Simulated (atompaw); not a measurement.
## Ti (Z = 22): PAW (atompaw) pseudisation with LDA (PW92), scalar-relativistic reference atom.

```
Element                 : Ti (Z = 22)
Generator               : atompaw 4.2.0.5
Type                    : PAW
Functional              : LDA (PW92)
Relativity              : scalar-relativistic
Frozen core             : [Ar]
Valence charge          : 4
Reference configuration : 3d2 4s2 4p0
Partial waves           : 4s (bound): rc 3.00 bohr; 4s channel at 0.3 Ry: rc 3.00 bohr; 4p (bound, empty): rc 2.85 bohr; 4p channel at 0.5 Ry: rc 3.00 bohr; 3d (bound): rc 3.00 bohr; 3d channel at 3.3 Ry: rc 2.25 bohr
Local potential         : vpsmatchnc scheme with l = 3 at 0 Ry, radius 2.85 bohr
Core correction         : smooth core density matched at 2.90 bohr
Augmentation charge     : sinc compensation charge, radius 2.30 bohr; PAW radius 3.00 bohr; waves and projectors: custom polynom vanderbiltortho
```

All-electron outer shells of the reference configuration (LDA (PW92), scalar-relativistic, ld1.x):

```tsv
shell	level (eV)	outermost node (bohr)	outermost maximum (bohr)
3s	-62.27	0.40	0.87
3p	-38.79	0.37	0.90
4s	-4.59	1.25	2.88
3d	-4.46	–	0.97
4p	-1.54	1.39	3.80
```

Estimate the cutoffs (Ry, on a coarse ladder) from which the occupation-weighted sum of valence levels, in a spherical-Bessel basis at the reference potential, stays within 10 and 1 mRy of its value at 400 Ry.

10 Ry and 15 Ry.

Does the potential have ghost states?

Ghost states, extra bound levels that the all-electron valence spectrum of the same l lacks: s at -445.8 eV, p at -53.1 eV. A true bound ghost makes a file unfit for plane-wave use.

Is the overlap operator S = 1 + Σ q|β⟩⟨β| positive definite (Bessel basis up to 400 Ry)?

Barely: its lowest eigenvalue is 0.028 (s channel).

Which valence shell sets the plane-wave cutoff?

3d: its level needs 10 Ry to come within 1 mRy, against 6 Ry for 4s.

Cost: the atompaw run behind this took 4.9 s on one thread (processor not recorded).
